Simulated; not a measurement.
The gradient vanishes at this geometry of O(SiH3)2 (point group D3d).

```xyz
9

O      0.0000     0.0000     0.0000
Si     0.0000     0.0000     1.6393
H     -1.4077     0.0000     2.1421
H      0.7039    -1.2191     2.1420
H      0.7039     1.2191     2.1420
Si     0.0000     0.0000    -1.6393
H      1.4077     0.0000    -2.1421
H     -0.7039    -1.2191    -2.1420
H     -0.7039     1.2191    -2.1420
```
Charge 0, spin multiplicity 1.

Minimum or saddle, according to PBE/def2-TZVP, restricted?

Saddle of order 3, 76i, 76i, 54i cm⁻¹. Harmonic wavenumbers (cm⁻¹): 76i, 76i, 54i, 540, 703, 703, 703, 703, 923, 923, 924, 924 (the lowest ones). The lowest imaginary mode moves mainly O1, H4, H8, H5, H9. Stepping along it and relaxing lowers the energy by 0.69 kcal/mol: the bonds are kept, in a shape that is bent, 144° (that point against this one: sorted bond angles differing by up to 36°), and the point group is then C2v (minimum).
